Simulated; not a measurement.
Values are calculated unless marked as measured or tabulated.
Trend from Ac to Lr: ionisation energy by Delta-SCF between NIST ground configurations, and size. Code: a radial shooting solver on a logarithmic mesh with Libxc functionals. Model: scalar-relativistic Kohn-Sham, r2SCAN, spin-polarised, spherical densities, finite nucleus; open shells are filled with parallel spins first (spin-orbit coupling, left out, can overturn this in heavy ions); meta-GGA in the generalised Kohn-Sham scheme; Fermi nuclear charge, rms radius of each element as measured or else 0.836 A^(1/3) + 0.57 fm.

species      configuration  IE (eV)  NIST (eV)       kind  -e(HOMO) (eV)  r at 0.001 e/bohr^3 (bohr)
Ac            [Rn] 6d1 7s2    5.144      5.380       exp.     2.433 (6d)                        5.58
Th            [Rn] 6d2 7s2    6.595      6.307       exp.     3.568 (6d)                        5.48
Pa        [Rn] 5f2 6d1 7s2    5.646        5.9  semi-emp.     2.703 (5f)                        5.45
U         [Rn] 5f3 6d1 7s2    5.729      6.194       exp.     2.744 (6d)                        5.40
Np        [Rn] 5f4 6d1 7s2    5.736      6.266       exp.     2.717 (6d)                        5.35
Pu            [Rn] 5f6 7s2    5.432      6.026       exp.     3.166 (5f)                        5.28
Am            [Rn] 5f7 7s2    5.469      5.974       exp.     3.615 (7s)                        5.24
Cm        [Rn] 5f7 6d1 7s2    5.682      5.992       exp.     2.519 (6d)                        5.24
Bk            [Rn] 5f9 7s2    5.874      6.198       exp.     1.413 (5f)                        5.17
Cf           [Rn] 5f10 7s2    6.010      6.282       exp.     2.430 (5f)                        5.13
Es           [Rn] 5f11 7s2    6.128      6.368       exp.     3.393 (5f)                        5.09
Fm           [Rn] 5f12 7s2    6.236        6.5  semi-emp.     4.088 (7s)                        5.06
Md           [Rn] 5f13 7s2    6.338        6.6  semi-emp.     4.151 (7s)                        5.03
No           [Rn] 5f14 7s2    6.436      6.626       exp.     4.212 (7s)                        4.99
Lr       [Rn] 5f14 7s2 7p1    4.003       4.96       exp.     2.209 (7p)                        5.33

Reference values: NIST Atomic Spectra Database (exp. = measured, semi-emp. = semi-empirical, theory = theoretical value adopted there). Open shells are spherical and high-spin; term and fine-structure splittings are not resolved. Spin-orbit splitting is averaged out at the scalar-relativistic level.

Timing: 30 timed runs behind this took 0.26 to 1.7 s of wall time each (median 0.32 s), on one thread (processor not recorded).
